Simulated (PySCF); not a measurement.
**Highest orbital energy against ionisation energy along the 6p block**

Calculated with PySCF 2.14, no spin-orbit coupling. Each cell gives −ε(HOMO) / ΔSCF in eV; NIST values include spin-orbit coupling, (s) semi-empirical, (t) theoretical.

```csv
species,UHF,LDA,PBE,PBE0,r2SCAN,NIST (lowest levels)
"Tl⁺ (x2c-QZVPPall, spin-free X2C)",18.715 / 18.352,16.649 / 20.956,16.273 / 20.515,17.125 / 20.183,16.509 / 20.360,20.428
"Pb⁺ (x2c-QZVPPall, spin-free X2C)",13.506 / 13.233,10.347 / 13.947,10.235 / 13.731,11.204 / 13.761,10.543 / 13.832,15.032
"Bi⁺ (x2c-QZVPPall, spin-free X2C)",15.697 / 15.328,12.132 / 16.006,12.017 / 15.780,13.103 / 15.842,12.383 / 15.927,16.703
"Po⁺ (x2c-QZVPPall, spin-free X2C)",17.930 / 17.486,13.920 / 18.060,13.816 / 17.844,15.026 / 17.949,14.264 / 18.075,19.3 ± 1.7 (s)
"At⁺ (x2c-QZVPPall, spin-free X2C)",17.316 / 16.654,13.975 / 18.087,13.765 / 17.738,14.899 / 17.739,14.014 / 17.679,17.88 ± 0.02 (s)
"Rn⁺ (x2c-QZVPPall, spin-free X2C)",19.581 / 18.839,15.813 / 20.176,15.606 / 19.824,16.857 / 19.865,15.911 / 19.808,18.99 ± 0.06 (t)
```

Question: How far is −ε(HOMO) from ΔSCF on average for each method, and why?

Answer: UHF 0.48 eV; LDA -4.07 eV; PBE -3.95 eV; PBE0 -2.85 eV; r2SCAN -3.68 eV. Hartree-Fock orbital energies lack relaxation and so exceed the ΔSCF value; semilocal functionals have convex E(N) from self-interaction, so their HOMO lies far too high; exact exchange moves hybrids part of the way back.
